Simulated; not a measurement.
Kinetic energies: the exact non-interacting value of the Kohn-Sham orbitals and orbital-free approximations, in hartree. Species: Eu+ [Xe] 4f7 6s1; Ne3+ [He] 2s2 2p3. All-electron calculation, non-relativistic Kohn-Sham, PBE, spin-polarised, spherical densities, point nucleus. Program: a radial shooting solver on a logarithmic mesh with Libxc functionals. Every spin shell is full or empty, so the densities are truly spherical. Functionals are evaluated on that one density, not self-consistently.

functional,Eu+,Ne3+
exact,10423.1,124.031
Thomas-Fermi,9900.4,113.32
von Weizsacker,4012.4,93.758
TF + vW,13913,207.08
TF + vW/9,10346,123.74
TF + vW/5,10703,132.07
LC94,10422,124.18
APBEK,10426,124.28
revAPBEK,10443,124.98
Perdew 92,10347,123.76
Thakkar,10347,124.17
Pearson,10326,120.59
LKT,12245,175.31
PG1,11847,167.17
DePristo-Kress,10402,123.40
Ernzerhof,10371,125.39

Timing: of two timed runs behind this, the shorter took 0.06 s of wall time and the longer 0.2 s, on one thread (processor not recorded).
